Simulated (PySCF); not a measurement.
PySCF was given this input:
```python
from pyscf import gto, scf, dft, solvent

mol = gto.M(
    atom='''
Ge   -0.011316    0.514277    0.202066
C    -1.931861    0.071769    0.190659
Cl    1.060266   -1.137245   -0.533968
H     0.322362    1.696816   -0.678647
H     0.513191    0.810147    1.588698
H    -2.119883   -0.799283    0.814207
H    -2.529413    0.897860    0.564003
H    -2.257498   -0.159866   -0.820875
''',
    basis='6-31g',
    charge=0,
    spin=0,
    verbose=4,
)

mf = dft.RKS(mol)
mf.xc = 'pbe0'
mf = mf.PCM()
mf.with_solvent.method = 'IEF-PCM'
mf.with_solvent.eps = 19.264
mf.with_solvent.lebedev_order = 11
mf.kernel()
```

### Question
Give the nuclear repulsion energy at the level PySCF with PBE0/6-31G, IEF-PCM(2-propanol).

### Answer
273.4857 Eh

### Question
Predict the HOMO energy from PBE0/6-31G, IEF-PCM(2-propanol).

### Answer
-8.53 eV

### Question
Predict the Mulliken (on the basis functions themselves) charges in atom order from PBE0/6-31G, IEF-PCM(2-propanol).

### Answer
Ge1 0.54, C2 -0.77, Cl3 -0.35, H4 -0.04, H5 -0.04, H6 0.22, H7 0.22, H8 0.22

### Question
Give the HOMO-LUMO gap at the level PBE0/6-31G, IEF-PCM(2-propanol).

### Answer
8.83 eV

### Question
Give the number of basis functions at the level PBE0/6-31G, IEF-PCM(2-propanol).

### Answer
59
